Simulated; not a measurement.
Species: Lr9+. Configuration: [Hg] 5f(5/2: 6, 7/2: 4) 6p(1/2: 1, 3/2: 3) (not the ground configuration).

Calculated with a radial shooting solver on a logarithmic mesh with Libxc functionals: Dirac Kohn-Sham, PBE, spin-unpolarised, spherical densities, finite nucleus; Fermi nuclear charge, rms radius 5.95 fm (estimated from 0.836 A^(1/3) + 0.57 fm).

Energy parts (eV):
total: -1025969.60
kinetic: 1350454.69
electron-nucleus: -2722378.54
Hartree: 361967.65
exchange-correlation: -16013.39

Orbitals (lengths in bohr, moments of r in powers of bohr):
| orbital | occ. | eigenvalue (eV) | <r^2> |
|---|---|---|---|
| 1s1/2 | 2 | -153401.3 | 0.0001871 |
| 2s1/2 | 2 | -30088.66 | 0.002700 |
| 2p1/2 | 2 | -29191.00 | 0.001800 |
| 2p3/2 | 4 | -22361.10 | 0.002953 |
| 3s1/2 | 2 | -7968.935 | 0.01760 |
| 3p1/2 | 2 | -7544.447 | 0.01557 |
| 3p3/2 | 4 | -5925.067 | 0.02156 |
| 3d3/2 | 4 | -5258.554 | 0.01594 |
| 3d5/2 | 6 | -4955.058 | 0.01750 |
| 4s1/2 | 2 | -2266.662 | 0.07981 |
| 4p1/2 | 2 | -2065.998 | 0.07832 |
| 4p3/2 | 4 | -1620.349 | 0.1034 |
| 4d3/2 | 4 | -1304.848 | 0.09994 |
| 4d5/2 | 6 | -1227.173 | 0.1074 |
| 4f5/2 | 6 | -811.6456 | 0.09554 |
| 4f7/2 | 8 | -789.6754 | 0.09894 |
| 5s1/2 | 2 | -643.0727 | 0.3200 |
| 5p1/2 | 2 | -558.1234 | 0.3378 |
| 5p3/2 | 4 | -438.7159 | 0.4437 |
| 5d3/2 | 4 | -313.8463 | 0.5198 |
| 5d5/2 | 6 | -295.9966 | 0.5594 |
| 5f5/2 | 6 | -153.2951 | 0.8546 |
| 5f7/2 | 4 | -149.9938 | 0.8874 |
| 6s1/2 | 2 | -203.4500 | 1.338 |
| 6p1/2 | 1 | -174.1711 | 1.530 |
| 6p3/2 | 3 | -148.0900 | 1.996 |

The highest occupied level is 6p3/2 at -148.09 eV. Summed over all electrons, <r^2> = 30.88 bohr^2, which gives a Langevin (diamagnetic) susceptibility term of -24.5 x 10^-6 cm^3/mol. The electron density at the nucleus is 1.574e+07 e/bohr^3.

The calculation behind this took 0.18 s of wall time on one thread (processor not recorded).
